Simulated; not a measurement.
Pt(nbd)Cl2 (C7H8Cl2Pt). Charge 0, multiplicity 1. Geometry PBE-D4/def2-SVP, basis def2-TZVP.

```
run  HOMO (eV)  LUMO (eV)
  A      -9.48      -0.14
  B      -5.82      -2.84
  C      -6.07      -2.76
  D      -7.12      -2.09
```

In the def2 sets Pt takes a core potential; there is no spin–orbit coupling.

Q: The runs used PBE, PBE0, r2SCAN, ωB97X-V. Estimate which is which.

A: A ωB97X-V (range-separated); B PBE (0 % exact exchange); C r2SCAN (0 % exact exchange); D PBE0 (25 % exact exchange). Exact exchange lowers occupied and raises empty levels; among semilocal functionals meta-GGAs tend to open the gap a little, and such runs are hard to tell apart. The gap grows from 2.98 eV (PBE) to 9.34 eV (ωB97X-V).

Timing: 4 timed runs behind this (inputs of 18 atoms) took 7.5 to 21 s of wall time each, on 4 threads of Intel Xeon 6975P-C. The hosts were shared, so the times are rough. The program was a development build.
